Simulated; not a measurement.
Mn XVI, 10 electrons, occupied as [Ne].

All-electron calculation, Dirac Kohn-Sham, PBE, spin-unpolarised, spherical densities, finite nucleus; Fermi nuclear charge, rms radius 3.7057 fm. Program: a radial shooting solver on a logarithmic mesh with Libxc functionals.

Energy parts (hartree):
part                       energy
total                 -1053.97828
kinetic                1068.75250
electron-nucleus      -2311.58536
Hartree                 227.77303
exchange-correlation    -38.91845

Orbitals (lengths in bohr, moments of r in powers of bohr; <r^-3> diverges for s and p1/2; r(90%) holds 90 % of the orbital's charge):
orbital,occ.,eigenvalue (hartree),<r^4>,<1/r>,r(90%),<r^-3>
1s1/2,2,-254.1844,0.00006373,24.94,0.109,-
2s1/2,2,-44.16202,0.01356,5.411,0.424,-
2p1/2,2,-40.41621,0.009921,5.351,0.392,-
2p3/2,4,-40.01756,0.01030,5.264,0.396,424.2

The highest occupied level is 2p3/2 at -1088.9 eV. Summed over all electrons, <r^2> = 0.6168 bohr^2, which gives a Langevin (diamagnetic) susceptibility term of -0.488 x 10^-6 cm^3/mol. For comparison, the ionisation energy in NIST's Atomic Spectra Database is 1134 eV (semi-empirical). In exact Kohn-Sham theory the highest level is minus the ionisation energy, but local and semilocal functionals leave it too shallow, through self-interaction and a potential that decays too fast; potentials with the right tail come closer. The density falls to 0.001 e/bohr^3 at r = 0.93 bohr. The electron density at the nucleus is 1.305e+04 e/bohr^3.

Time and hardware: the run behind this took 0.04 s on one thread (processor not recorded).
